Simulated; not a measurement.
C5H8O2 can be A, `CC(=O)CC(C)=O`, or B, `C=CC(=O)OCC`.

Gas-phase electronic energies from the program, PBE0-D4/def2-TZVP geometries. CBS: MP2 limit from def2 TZ/QZ plus the TZ coupled-cluster correction, frozen cores. DFT in def2-TZVPP. B3LYP here is the variant with VWN-RPA as its local correlation; programs differ in this. One conformer a species, not always the lowest.

A:

Z-matrix (Å, degrees):
```
C
C 1 1.498
H 1 1.094 2 109.7
H 1 1.094 2 109.3 3 116.7
H 1 1.088 2 110.5 3 -122.5
O 2 1.205 1 123.4 3 129.2
C 2 1.523 1 115.8 3 -48.4
C 7 1.523 2 107.0 1 89.1
H 7 1.090 2 111.0 1 -28.8
H 7 1.090 2 108.2 1 -151.2
C 8 1.498 7 115.8 2 89.1
O 8 1.205 7 120.7 2 -88.5
H 11 1.094 8 109.3 7 68.3
H 11 1.094 8 109.7 7 -48.4
H 11 1.088 8 110.5 7 -170.9
```

B:

Z-matrix (Å, degrees):
```
C
C 1 1.509
O 1 1.433 2 111.4
H 1 1.091 2 111.1 3 -121.5
H 1 1.091 2 111.4 3 116.3
H 2 1.092 1 110.8 3 -56.6
H 2 1.091 1 110.7 3 64.5
H 2 1.093 1 109.7 3 -176.1
C 3 1.340 1 116.3 2 -84.3
C 9 1.479 3 110.5 1 179.5
O 9 1.204 3 124.1 1 -0.7
C 10 1.325 9 120.6 3 179.7
H 10 1.084 9 117.0 3 -0.3
H 12 1.084 10 120.1 9 0.0
H 12 1.083 10 121.6 9 -180.0
```

Q: Which is lower in electronic energy at CCSD(T)/CBS, and by how much? (Estimate.)

A: the program gave: A, by 24.6 kJ/mol.

Q: Give E(B) − E(A) in kJ/mol with PBE0-D4, PBE-D4, CCSD/def2-TZVPP, MP2/def2-TZVPP, B3LYP, ωB97M-V, CCSD(T)/def2-TZVPP. (Estimate.)

A: The calculation gave: PBE0-D4 30.2, PBE-D4 32.1, CCSD/def2-TZVPP 25.9, MP2/def2-TZVPP 29.2, B3LYP 22.2, ωB97M-V 28.0, CCSD(T)/def2-TZVPP 25.0. None reverses the order clearly.

Largest T1 diagnostic: 0.015.

The D4 term adds +3.1 kJ/mol with B3LYP and +1.8 kJ/mol with PBE0; it sums over pairs of atoms, weighted by their polarisabilities, and B3LYP, whose exchange is more repulsive, gets the larger term.

Wall-clock times of runs on species here (15 atoms): PBE0-D4/def2-TZVPP single point (2 runs), 2.4 to 3 s each on 2 to 8 threads, plus one NVIDIA H100 GPU for one of the runs; CCSD(T)/def2-TZVPP single point (2 runs), 8.5 s to 9.1 min each on 2 to 8 threads, plus one NVIDIA H100 GPU for one of the runs. They ran on AMD EPYC 7R13 or Arm Neoverse V1. The hosts and some GPUs were shared, and the program was a development build.
